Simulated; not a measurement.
Input file:

```yaml
crystal:
  periodic: [false, false, false]
  atoms:
    - { symbol: Ge, position_ang: [0.033081, -0.043234, 0.015252] }
    - { symbol: Cl, position_ang: [-0.021069, -0.002609, 2.174736] }
    - { symbol: H, position_ang: [1.47786, -0.000608, -0.521421] }
    - { symbol: F, position_ang: [-0.823651, 1.376494, -0.551135] }
    - { symbol: Cl, position_ang: [-1.041522, -1.770642, -0.712333] }
basis:
  gaussian: { orbitals: def2-SVP }
hamiltonian:
  xc: revpbe
md:
  timestep: 0.25
  n_steps: 250
  ensemble: nve
  temperature: 50.0
  initial_velocities: maxwell_boltzmann
  seed: 34993
```

Run as:

```bash
$ dft run input.yaml --threads 2 --pin off --max-ram 3072MiB --backend cpu --events-out ev --progress --plain --runs-dir out
```

Hardware: 2 threads of Arm Neoverse V1 (shared host).

Problem. Roughly how long does this run take, and how much memory?

Solution. 4.8 min, with a peak of 0.12 GiB, for 251 ionic steps.
